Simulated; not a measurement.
The scandium ion Sc7+, 14 electrons, occupied as [Ne] 3s2 3p1.75 4f0.25 (fractional occupations, a model configuration).

Calculated with a radial shooting solver on a logarithmic mesh with Libxc functionals: scalar-relativistic Kohn-Sham, PBE, spin-polarised, spherical densities, point nucleus; open shells are filled with parallel spins first.

Energy parts (eV):
part                      energy
total                 -20308.722
kinetic                20472.309
electron-nucleus      -46315.079
Hartree                 6484.191
exchange-correlation    -950.143

Orbitals (lengths in bohr, moments of r in powers of bohr; r(90%) holds 90 % of the orbital's charge):
orbital,occ.,eigenvalue (eV),r(90%)
1s up,1,-4544.403,0.130
1s down,1,-4543.617,0.130
2s up,1,-614.0069,0.531
2s down,1,-613.2902,0.530
2p up,3,-529.0573,0.502
2p down,3,-528.0530,0.502
3s up,1,-173.1407,1.41
3s down,1,-168.4775,1.41
3p up,1.75,-149.7566,1.47
3p down,0,-145.2104,1.48
4f up,0.25,-50.0518,3.14

The highest occupied level is 4f up at -50.052 eV. The configuration is held as typed, so some empty levels lie below it. Summed over all electrons, <r^2> = 6.322 bohr^2, which gives a Langevin (diamagnetic) susceptibility term of -5.01 x 10^-6 cm^3/mol.

The run behind this needed 0.12 s of wall time on one thread (processor not recorded).
